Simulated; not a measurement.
Reactions of C$_{2}$H$_{4}$OSi (`O[SiH]1C=C1`).

Computed with an electronic-structure code on PBE0-D4/def2-TZVP structures; ΔE is electronic, products minus reactants. CCSD(T)/CBS adds triple-zeta CCSD(T) − MP2 to the extrapolated MP2 energy (def2 sets, frozen cores). This one scheme is used for every species. DFT in def2-TZVPP. For Ga outer-core shells are correlated without core-valence functions, which leaves a few kJ/mol of doubt a bond. Scalar relativity is left out up to krypton. Each species was taken in one conformer, which may not be the lowest.

| reaction | CCSD(T)/CBS(def2) (eV) |
| --- | --- |
| `O[SiH]1C=C1` + `O[SiH2]OCF` → `O[SiH2]O[SiH]1C=C1` + `OCF` | ? |
| `O[SiH]1C=C1` + `C[SiH2][SiH](C)Cl` → `C[SiH]1C=C1` + `C[SiH2][SiH](O)Cl` | 0.08 |
| `O[SiH]1C=C1` + `[SH][Ga]([Cl])[Cl]` → `S[SiH]1C=C1` + `[OH][Ga]([Cl])[Cl]` | 0.78 |
| `O[SiH]1C=C1` + `F[SiH]` → `F[SiH]1C=C1` + `O[SiH]` | -0.14 |
| `O[SiH]1C=C1` + `CCC[SiH2]Cl` → `Cl[SiH]1C=C1` + `CCC[SiH2]O` | 0.18 |

(1) Fill in the missing values. (Estimate.)

Largest T1 diagnostic: 0.016, for `O[SiH]`.

Results:

(1) The program gave: `O[SiH]1C=C1` + `O[SiH2]OCF` → `O[SiH2]O[SiH]1C=C1` + `OCF`: -0.20 eV.

Wall-clock times of runs on species here: PBE0-D4/def2-TZVP vibrational analysis (11 runs), 3.7 s to 3.2 min each. They ran on 2 to 4 threads of various Arm Neoverse and Intel Xeon processors (where recorded). Some shared hosts; development build.
